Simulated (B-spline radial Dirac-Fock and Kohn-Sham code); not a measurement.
**Hs⁴⁺: non-radiative channels of the N1 vacancy**

System: the Hs⁴⁺ ion in the configuration [Rn] 5f14 6d4 (predicted ground configuration).

The run's input, task.json:

```json
{"items": [{
  "Z": 108,
  "q": 4,
  "cfg": [[1, 0, 2], [2, 0, 2], [2, 1, 6], [3, 0, 2], [3, 1, 6], [3, 2, 10], [4, 0, 2], [4, 1, 6], [4, 2, 10], [4, 3, 14], [5, 0, 2], [5, 1, 6], [5, 2, 10], [5, 3, 14], [6, 0, 2], [6, 1, 6], [6, 2, 4]],
  "A": 269,
  "rrms": 5.9666,
  "do": ["binding", "quiet", "decay"],
  "holes": ["K", "L1", "L2", "L3", "M1", "M2", "M3", "M4", "M5", "N1", "N2", "N3", "N4", "N5", "N6", "N7"]
}]}
```

Run with: `python xray_run.py task.json out`

Level of theory: one-electron (LDA, Dirac) transition rates at Dirac-Fock energies; a radial B-spline solver. Kinetic energies are configuration averages from the vacuum level; the two-hole energies are estimated from single-hole states.

```csv
transition,kinetic energy (eV),width (meV),share (%)
N1-N3O1,82.80,695,4.7
N1-N2O6,113.6,1690,11.5
N1-N2O7,118.2,1810,12.3
N1-N3O2,185.7,914,6.2
N1-N3O3,351.9,526,3.6
N1-N3O4,503.5,385,2.6
N1-N3O5,528.3,477,3.2
N1-N5O1,544.5,485,3.3
N1-N6O1,1021.2,429,2.9
N1-N7O1,1049.4,549,3.7
```

Coster-Kronig rates are the weakest part of this model and often come out 1.5 to 2.5 times too large. The listed channels hold 54 % of the non-radiative rate. Summed by principal shells, of 14.7 eV in all: NNO 74.5 %, NNP 12.1 %, NNN 7.9 %, NOO 4.5 %, NOP 0.9 %.

Values without a named source are computed, but for edge energies of neutral atoms, which are taken from tables.
